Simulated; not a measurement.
The gradient vanishes at this geometry of [HfCl3]+.

```xyz
4

Hf     0.1443     0.5115     0.3069
Cl     1.9919    -0.4585    -0.5815
Cl    -0.8470    -1.0076     1.6684
Cl    -1.2893     0.9547    -1.3938
```
Charge +1, spin multiplicity 1.

Q: Minimum or saddle, according to PBE/def2-TZVP with def2 ECPs, unrestricted as run?

A: Minimum. Vibrational wavenumbers (cm⁻¹): 90, 113, 114, 421, 426, 426. No other multiplicity that converged ends lower. At this point <S²> = 0.00. Spin–orbit coupling is left out, which matters for heavy atoms.
